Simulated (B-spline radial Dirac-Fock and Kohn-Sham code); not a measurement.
## Scattering functions of Ac⁵⁴⁺

System: the Ac⁵⁴⁺ ion, configuration [Ar] 3d10 4s2 4p5.

Input of the calculation (task.json; shells as n, l, electrons):

```json
{"items": [{
  "Z": 89,
  "q": 54,
  "cfg": [[1, 0, 2], [2, 0, 2], [2, 1, 6], [3, 0, 2], [3, 1, 6], [3, 2, 10], [4, 0, 2], [4, 1, 5]],
  "A": 227,
  "rrms": 5.6697,
  "do": ["scatter"],
  "s": [0.0, 0.05, 0.1, 0.15, 0.2, 0.25, 0.3, 0.35, 0.4, 0.45, 0.5, 0.6, 0.7, 0.8, 0.9, 1.0, 1.1, 1.2, 1.4, 1.6, 1.8, 2.0, 2.5, 3.0, 3.5, 4.0, 5.0, 6.0],
  "pz": [0, 0.1, 0.14, 0.19, 0.27, 0.38, 0.53, 0.74, 1.0, 1.4, 2.0, 2.8, 3.9, 5.5, 7.6, 11.0, 15.0, 21.0, 29.0, 40.0, 56.0],
  "hv_scatter": [8047.8, 10000, 17479.3, 20000, 30000, 100000, 200000, 1000000]
}]}
```

Launch: `python xray_run.py task.json out`

Calculated with a radial B-spline solver, using relativistic Hartree-Fock (Dirac-Fock) wave functions, averaged over the configuration. f₀ is the Fourier transform of the spherical electron density, S the Waller-Hartree incoherent function, and s = sin θ/λ. The electron scattering factor follows from the Mott-Bethe formula f_e = 0.023934 Å⁻¹·(Z − f₀)/s².

```csv
s (Å⁻¹),f₀,S,f_e (Å)
0,35.000,0.000,–
0.05,34.977,0.023,517.196
0.1,34.907,0.093,129.465
0.15,34.792,0.209,57.662
0.2,34.633,0.368,32.531
0.25,34.429,0.570,20.898
0.3,34.183,0.811,14.578
0.35,33.897,1.088,10.766
0.4,33.572,1.398,8.291
0.45,33.211,1.738,6.594
0.5,32.817,2.103,5.379
0.6,31.937,2.898,3.794
0.7,30.955,3.752,2.835
0.8,29.894,4.641,2.210
0.9,28.778,5.544,1.779
1,27.630,6.444,1.469
1.1,26.470,7.331,1.237
1.2,25.316,8.195,1.058
1.4,23.088,9.844,0.805
1.6,21.032,11.373,0.635
1.8,19.187,12.776,0.516
2,17.557,14.054,0.427
2.5,14.256,16.768,0.286
3,11.693,19.008,0.206
3.5,9.613,20.968,0.155
4,7.970,22.702,0.121
5,5.920,25.536,0.080
6,4.944,27.625,0.056
```

f₀ starts at the number of electrons, 35, and has fallen to half at s ≈ 2.01 Å⁻¹. The sum of ⟨r²⟩ over the electrons is 1.259 bohr². For an ion f_e diverges as s goes to zero, because of the net charge.
